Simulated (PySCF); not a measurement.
Ga(OH)3(OH2) (GaH₅O₄), SMILES O.[OH][Ga]([OH])[OH] (of its parts, which are bonded in the computed structure), neutral, multiplicity 1. Atoms are numbered in the order given.

```xyz
10

Ga     0.1076     0.2029     0.0125
O      0.9463    -0.6329    -1.3638
H      1.9050    -0.6621    -1.2991
O      0.6004    -0.2915     1.6702
H      0.4642     0.3936     2.3315
O     -0.7012     1.7819    -0.1825
H     -0.8262     2.0285    -1.1039
O     -1.2386    -1.4027    -0.1540
H     -1.0877    -1.8273     0.7050
H     -0.6453    -1.8594    -0.7812
```
Charge 0, spin multiplicity 1.

Coordinates come from a PBE0-D3(BJ)/def2-SVP optimisation. The structure was generated by enumeration; whether it is a known compound was not checked. Other conformers were not sampled.

Two levels are set side by side: PBE/pcSseg-1 (PySCF) and PBE0/pcSseg-1 (PySCF). GIAO shifts against H2O (¹⁷O), TMS (¹H) at the same level; non-relativistic, no solvent, atoms listed together averaged. Differences are taken from unrounded values.

```tsv
quantity	PBE0
δ(¹⁷O) of O8 (ppm)	59.5
```

Problem. What does PBE give, and how far is it from PBE0? (The exact figures need the calculation; the answer reports its results.)

Solution. 
```tsv
quantity	PBE	PBE minus PBE0
δ(¹⁷O) of O8 (ppm)	68.4	8.9
```

Rough cost on one machine, each run with all the roots and properties that it gave: PBE0 against PBE within a factor of 2.
